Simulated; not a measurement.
Results of a calculation; reference values are marked as such.
All-electron atom: Po in [Hg] 6p4. Code: a radial shooting solver on a logarithmic mesh with Libxc functionals. Model: Dirac Kohn-Sham, PBEsol, spin-unpolarised, spherical densities, point nucleus; open shells fill j = l - 1/2 first.

Normalised radial functions P(r) = r R(r) (large component), r in bohr:

| r | 6s1/2 | 6p1/2 | 6p3/2 |
|---|---|---|---|
| 0.0009489 | 0.0375 | 0.0042 | 0.0005 |
| 0.001509 | 0.0511 | 0.0066 | 0.0012 |
| 0.0024 | 0.0670 | 0.0108 | 0.0028 |
| 0.003787 | 0.0824 | 0.0179 | 0.0062 |
| 0.006023 | 0.0907 | 0.0304 | 0.0136 |
| 0.009579 | 0.0785 | 0.0509 | 0.0280 |
| 0.01523 | 0.0286 | 0.0796 | 0.0525 |
| 0.02423 | -0.0612 | 0.1056 | 0.0829 |
| 0.03853 | -0.1363 | 0.0938 | 0.0931 |
| 0.06129 | -0.0725 | -0.0027 | 0.0327 |
| 0.09669 | 0.1372 | -0.1353 | -0.0932 |
| 0.1538 | 0.1412 | -0.0827 | -0.1069 |
| 0.2446 | -0.2199 | 0.1809 | 0.1174 |
| 0.389 | -0.0953 | 0.0823 | 0.1320 |
| 0.6186 | 0.4124 | -0.3168 | -0.2334 |
| 0.9839 | -0.0515 | -0.0639 | -0.1650 |
| 1.565 | -0.7716 | 0.5660 | 0.3996 |
| 2.469 | -0.6296 | 0.6708 | 0.6486 |
| 3.927 | -0.1865 | 0.3370 | 0.4217 |
| 6.245 | -0.0176 | 0.0737 | 0.1293 |
| 9.932 | -0.0003 | 0.0054 | 0.0156 |

6s1/2: eigenvalue -16.502 eV, 5 radial nodes at r = 0.0180, 0.0728, 0.187, 0.420, 0.958 bohr, <r> = 2.06 bohr, 90 % of the charge inside 3.01 bohr. 6p1/2: eigenvalue -7.161 eV, 4 radial nodes at r = 0.0607, 0.179, 0.425, 1.03 bohr, <r> = 2.55 bohr, 90 % of the charge inside 3.84 bohr. 6p3/2: eigenvalue -4.767 eV, 4 radial nodes at r = 0.0697, 0.198, 0.466, 1.14 bohr, <r> = 2.97 bohr, 90 % of the charge inside 4.50 bohr.

Timing: the calculation behind this took 0.18 s (wall time) on one thread (processor not recorded).
